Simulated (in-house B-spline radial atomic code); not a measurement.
Orbital energies and mean radii along the 114-electron series, configuration 1s2 2s2 2p6 3s2 3p6 3d10 4s2 4p6 4d10 4f14 5s2 5p6 5d10 5f14 6s2 6p6 6d10 7s2 7p1/2(2). The effective charge is n√(-2ε), a non-relativistic measure. Computed with a radial B-spline atomic code at the basis-set limit: Dirac-Hartree-Fock, jj configuration that fills j = l - 1/2 first, finite nuclei.

For ions that NIST doesn't list, the configuration is carried over from the isoelectronic series.

```tsv
ion	Z	energy of 5f5/2 (Eh)	mean radius of 5f5/2 (bohr)	energy of 5f7/2 (Eh)	mean radius of 5f7/2 (bohr)	energy of 6d3/2 (Eh)	mean radius of 6d3/2 (bohr)	effective charge of 5f5/2
Fl	114	-4.2469	0.66662	-3.9652	0.68193	-0.87121	1.5011	14.572
Mc+	115	?	?	?	?	?	?	?
Lv2+	116	?	?	?	?	?	?	?
Ts3+	117	-6.8996	0.62025	-6.552	0.63432	-2.5072	1.3047	18.574
Og4+	118	-7.9126	0.60637	-7.5409	0.62011	-3.1531	1.2542	19.89
```

(1) Fill in the row of Mc+.

(2) Fill in the row of Lv2+.

(3) How does the screening of 5f5/2 change?

## Answers

(1) energy of 5f5/2 (Eh): -5.0588; mean radius of 5f5/2 (bohr): 0.6503; energy of 5f7/2 (Eh): -4.7561; mean radius of 5f7/2 (bohr): 0.66515; energy of 6d3/2 (Eh): -1.3592; mean radius of 6d3/2 (bohr): 1.4265; effective charge of 5f5/2: 15.904.

(2) energy of 5f5/2 (Eh): -5.9465; mean radius of 5f5/2 (bohr): 0.63487; energy of 5f7/2 (Eh): -5.6219; mean radius of 5f7/2 (bohr): 0.64931; energy of 6d3/2 (Eh): -1.9077; mean radius of 6d3/2 (bohr): 1.3616; effective charge of 5f5/2: 17.243.

(3) Z less the effective charge goes from 99.43 at Z = 114 to 98.11 at Z = 118.

Time and hardware: 5 timed runs behind this needed 1.5 to 2.6 s of wall time each (median 1.6 s), on one thread (processor not recorded).
